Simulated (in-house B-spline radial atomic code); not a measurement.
Successive ionisation energies of darmstadtium; each step leads to the configuration of the next row (after the last: [Rn] 5f5/2(5)). Dirac energy differences include first-order Breit, QED and recoil terms. NIST's values go from ground level to ground level; the uncertainty of those that are theory runs from under 0.1 % in few-electron ions to several per cent in heavy many-electron ones. Computed with an all-electron radial atomic-structure program (B-spline basis): Dirac-Hartree-Fock, jj configuration that fills j = l - 1/2 first, finite nuclei.

For ions that NIST doesn't list, the configuration is carried over from the isoelectronic series.

A number in brackets counts the electrons of a j subshell.

```json
{"ion": "Ds", "configuration": "[Rn] 5f14 6d3/2(4) 6d5/2(5) 7s1", "ionisation energy (eV)": "-", "tabulated value (eV)": "-", "computed minus tabulated (eV)": "-", "highest orbital": "6d5/2", "largest mean radius (bohr)": "2.7198"}
{"ion": "Ds+", "configuration": "[Rn] 5f14 6d3/2(4) 6d5/2(3) 7s2", "ionisation energy (eV)": "18.9", "tabulated value (eV)": "-", "computed minus tabulated (eV)": "-", "highest orbital": "7s1/2", "largest mean radius (bohr)": "2.5087"}
{"ion": "Ds2+", "configuration": "[Rn] 5f14 6d3/2(4) 6d5/2(2) 7s2", "ionisation energy (eV)": "30.1", "tabulated value (eV)": "-", "computed minus tabulated (eV)": "-", "highest orbital": "7s1/2", "largest mean radius (bohr)": "2.378"}
{"ion": "Ds3+", "configuration": "[Rn] 5f14 6d3/2(4) 6d5/2(1) 7s2", "ionisation energy (eV)": "39.0", "tabulated value (eV)": "-", "computed minus tabulated (eV)": "-", "highest orbital": "7s1/2", "largest mean radius (bohr)": "2.2739"}
{"ion": "Ds4+", "configuration": "[Rn] 5f14 6d3/2(4) 6d5/2(1) 7s1", "ionisation energy (eV)": "49.4", "tabulated value (eV)": "-", "computed minus tabulated (eV)": "-", "highest orbital": "7s1/2", "largest mean radius (bohr)": "2.206"}
{"ion": "Ds5+", "configuration": "[Rn] 5f14 6d3/2(4) 6d5/2(1)", "ionisation energy (eV)": "64.3", "tabulated value (eV)": "65", "computed minus tabulated (eV)": "-0.7", "highest orbital": "6d5/2", "largest mean radius (bohr)": "1.6391"}
{"ion": "Ds6+", "configuration": "[Rn] 5f14 6d3/2(4)", "ionisation energy (eV)": "82.2", "tabulated value (eV)": "-", "computed minus tabulated (eV)": "-", "highest orbital": "6d3/2", "largest mean radius (bohr)": "1.5196"}
{"ion": "Ds7+", "configuration": "[Rn] 5f14 6d3/2(3)", "ionisation energy (eV)": "96.9", "tabulated value (eV)": "-", "computed minus tabulated (eV)": "-", "highest orbital": "6d3/2", "largest mean radius (bohr)": "1.4835"}
{"ion": "Ds8+", "configuration": "[Rn] 5f14 6d3/2(2)", "ionisation energy (eV)": "112.1", "tabulated value (eV)": "112.9", "computed minus tabulated (eV)": "-0.8", "highest orbital": "6d3/2", "largest mean radius (bohr)": "1.4514"}
{"ion": "Ds9+", "configuration": "[Rn] 5f14 6d3/2(1)", "ionisation energy (eV)": "127.7", "tabulated value (eV)": "128", "computed minus tabulated (eV)": "-0.3", "highest orbital": "6d3/2", "largest mean radius (bohr)": "1.4221"}
{"ion": "Ds10+", "configuration": "[Rn] 5f14", "ionisation energy (eV)": "?", "tabulated value (eV)": "?", "computed minus tabulated (eV)": "?", "highest orbital": "?", "largest mean radius (bohr)": "?"}
{"ion": "Ds11+", "configuration": "[Rn] 5f5/2(6) 5f7/2(7)", "ionisation energy (eV)": "237.5", "tabulated value (eV)": "231", "computed minus tabulated (eV)": "6.5", "highest orbital": "6p3/2", "largest mean radius (bohr)": "1.174"}
{"ion": "Ds12+", "configuration": "[Rn] 5f5/2(6) 5f7/2(6)", "ionisation energy (eV)": "?", "tabulated value (eV)": "?", "computed minus tabulated (eV)": "?", "highest orbital": "?", "largest mean radius (bohr)": "?"}
{"ion": "Ds13+", "configuration": "[Rn] 5f5/2(6) 5f7/2(5)", "ionisation energy (eV)": "292.7", "tabulated value (eV)": "288", "computed minus tabulated (eV)": "4.7", "highest orbital": "6p3/2", "largest mean radius (bohr)": "1.1321"}
{"ion": "Ds14+", "configuration": "[Rn] 5f5/2(6) 5f7/2(4)", "ionisation energy (eV)": "321.2", "tabulated value (eV)": "322", "computed minus tabulated (eV)": "-0.8", "highest orbital": "6p3/2", "largest mean radius (bohr)": "1.113"}
{"ion": "Ds15+", "configuration": "[Rn] 5f5/2(6) 5f7/2(3)", "ionisation energy (eV)": "350.5", "tabulated value (eV)": "352", "computed minus tabulated (eV)": "-1.5", "highest orbital": "6p3/2", "largest mean radius (bohr)": "1.0949"}
{"ion": "Ds16+", "configuration": "[Rn] 5f5/2(6) 5f7/2(2)", "ionisation energy (eV)": "380.3", "tabulated value (eV)": "380", "computed minus tabulated (eV)": "0.3", "highest orbital": "6p3/2", "largest mean radius (bohr)": "1.0778"}
{"ion": "Ds17+", "configuration": "[Rn] 5f5/2(6) 5f7/2(1)", "ionisation energy (eV)": "?", "tabulated value (eV)": "?", "computed minus tabulated (eV)": "?", "highest orbital": "?", "largest mean radius (bohr)": "?"}
{"ion": "Ds18+", "configuration": "[Rn] 5f5/2(6)", "ionisation energy (eV)": "452.0", "tabulated value (eV)": "442", "computed minus tabulated (eV)": "10.0", "highest orbital": "6p3/2", "largest mean radius (bohr)": "1.0462"}
```

(1) Fill in the row of Ds10+.

(2) Fill in the row of Ds12+.

(3) Fill in the row of Ds17+.

(4) Where is the largest jump?

Answers

(1) ionisation energy (eV): 211.0; tabulated value (eV): 216; computed minus tabulated (eV): -5.0; highest orbital: 6p3/2; largest mean radius (bohr): 1.1972.

(2) ionisation energy (eV): 264.7; tabulated value (eV): 266; computed minus tabulated (eV): -1.3; highest orbital: 6p3/2; largest mean radius (bohr): 1.1523.

(3) ionisation energy (eV): 410.7; tabulated value (eV): 422; computed minus tabulated (eV): -11.3; highest orbital: 6p3/2; largest mean radius (bohr): 1.0616.

(4) From Ds9+ to Ds10+, by a factor of 1.65 (127.7 to 210.97 eV); the highest orbital goes from 6d3/2 to 6p3/2.

Run times: 20 timed runs behind this needed 1 to 3.6 s of wall time each (median 1.6 s), on one thread (processor not recorded).
